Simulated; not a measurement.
Q: These are the eigenvalues of the occupied orbitals of an atom or ion with whole-number occupations (hartree). Method: scalar-relativistic Kohn-Sham, SCAN, spin-unpolarised, spherical densities, finite nucleus; meta-GGA in the generalised Kohn-Sham scheme; Fermi nuclear charge, rms radius of each element as measured or else 0.836 A^(1/3) + 0.57 fm; computed with a radial shooting solver on a logarithmic mesh with Libxc functionals.

orbital  eigenvalue
1s        -3832.571
2s        -707.1755
2p        -596.2609
3s        -177.4058
3p        -146.0977
3d        -116.9286
4s        -45.23912
4p        -34.95161
4d        -23.89927
4f        -11.99994
5s        -10.91498
5p         -7.84566
5d         -4.43746
6s         -3.03285
6p         -2.25915

Which element is it, and in what charge state? The configuration may be excited.

A: Z = 88, radium, charge +5: Ra5+ in [Hg] 6p3. The list shows which subshells hold electrons but not how many an open one holds; the 1s level, -3832.6 hartree, gives Z - s = 87.6 by -(Z - s)^2/2, which with screening and relativity narrows Z to a few neighbours, and the depths of the outer levels then fix element, charge and occupations together.

The calculation behind this took 0.37 s of wall time on one thread (processor not recorded).
